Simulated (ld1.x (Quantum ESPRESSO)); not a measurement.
**promethium PAW: all-electron and pseudo phase curves**

```
Element                 : promethium (Pm)
Generator               : ld1.x (Quantum ESPRESSO) 7.5
Type                    : PAW
Functional              : PBE
Relativity              : fully relativistic
Frozen core             : [Kr]
Valence charge          : 25
Reference configuration : 4d10 4f5 5s2 5p6 5d0 6s1 6p0 (charge +1)
Partial waves           : 5s (bound): rcut 1.85, rcutus 2.00 bohr; 6s (bound): rcut 1.85, rcutus 2.00 bohr; 5p (bound): rcut 2.20, rcutus 3.00 bohr; 6p (bound, empty): rcut 2.20, rcutus 3.00 bohr; 4d (bound): rcut 1.05, rcutus 1.40 bohr; 5d (bound, empty): rcut 1.05, rcutus 1.40 bohr; 4f (bound): rcut 1.30, rcutus 1.50 bohr; 4f channel at 2.95 Ry: rcut 1.30, rcutus 1.50 bohr
Local potential         : all-electron potential smoothed inside 2.85 bohr (lloc = -2)
Core correction         : Bessel-smoothed model core, default radius (core density twice the valence density)
Augmentation charge     : PSQ, radius 1.15 bohr
```

Open shells are filled in proportion to 2j + 1 (rel_dist='average').

The phase is arctan(r·u′/u) with u = r·R(r), unwrapped; energies in Ry, scanned from -11 to 5 Ry. A pole is an energy at which the radial function vanishes at the test radius. The pseudo phase is shifted by a multiple of π to meet the all-electron one at the reference energy, and phase errors are pseudo minus all-electron; the curves can meet again beyond the range given. Levels narrower than the energy grid can be missing from the lists of poles.

Question: For each channel, where are the poles, and over which energies does the pseudopotential scatter like the atom?

Answer:

| channel | radius (bohr) | reference energy (Ry) | poles, all-electron | poles, pseudo | unbroken range about the reference energy with phases within 0.05 rad | phase error 1 Ry above the reference energy (rad) |
| --- | --- | --- | --- | --- | --- | --- |
| s | 3.26 | -0.61 | -3.48, 1.41 | -3.48, 1.40 | below 3.5 | -0.001 |
| p1/2 | 3.26 | -0.40 | -2.20, 2.30 | -2.20, 2.19 | below 3.6 | -0.008 |
| p3/2 | 3.26 | -0.38 | -1.93, 2.58 | -1.93, 2.40 | below 3.5 | -0.015 |
| d3/2 | 3.26 | -0.54 | 0.00, 4.40 | 0.01 | below 1.1 | +0.011 |
| d5/2 | 3.26 | -0.53 | 0.04, 4.47 | 0.06 | below 1.2 | +0.010 |
| f5/2 | 3.26 | -0.62 | -0.58, 2.39 | -0.58, 2.40 | below 0.6 | +0.022 |
| f7/2 | 3.26 | -0.58 | -0.55, 2.41 | -0.55, 2.41 | below 0.6 | +0.023 |

The ghost test of this file was not conclusive.

Phases in the f5/2 channel:

| E (Ry) | all-electron | pseudo |
| --- | --- | --- |
| -11.00 | 1.479 | 1.479 |
| -10.52 | 1.477 | 1.477 |
| -10.04 | 1.474 | 1.475 |
| -9.56 | 1.472 | 1.472 |
| -9.08 | 1.470 | 1.470 |
| -8.60 | 1.467 | 1.467 |
| -8.12 | 1.464 | 1.464 |
| -7.64 | 1.461 | 1.461 |
| -7.16 | 1.457 | 1.457 |
| -6.68 | 1.453 | 1.453 |
| -6.20 | 1.449 | 1.449 |
| -5.72 | 1.444 | 1.444 |
| -5.24 | 1.438 | 1.438 |
| -4.76 | 1.432 | 1.432 |
| -4.28 | 1.425 | 1.425 |
| -3.80 | 1.416 | 1.416 |
| -3.32 | 1.405 | 1.406 |
| -2.84 | 1.393 | 1.393 |
| -2.36 | 1.376 | 1.376 |
| -1.88 | 1.354 | 1.354 |
| -1.40 | 1.320 | 1.321 |
| -0.92 | 1.249 | 1.251 |
| -0.44 | -1.826 | -1.823 |
| 0.04 | -2.008 | -1.999 |
| 0.52 | -2.401 | -2.366 |
| 1.00 | -3.767 | -3.698 |
| 1.48 | -4.435 | -4.422 |
| 1.96 | -4.624 | -4.620 |
| 2.44 | -4.720 | -4.720 |
| 2.92 | -4.796 | -4.796 |
| 3.40 | -4.884 | -4.883 |
| 3.88 | -5.051 | -5.035 |
| 4.36 | -5.740 | -5.546 |
| 4.84 | -7.303 | -7.093 |

The run behind this needed 7.4 s (wall time) on one thread (processor not recorded).
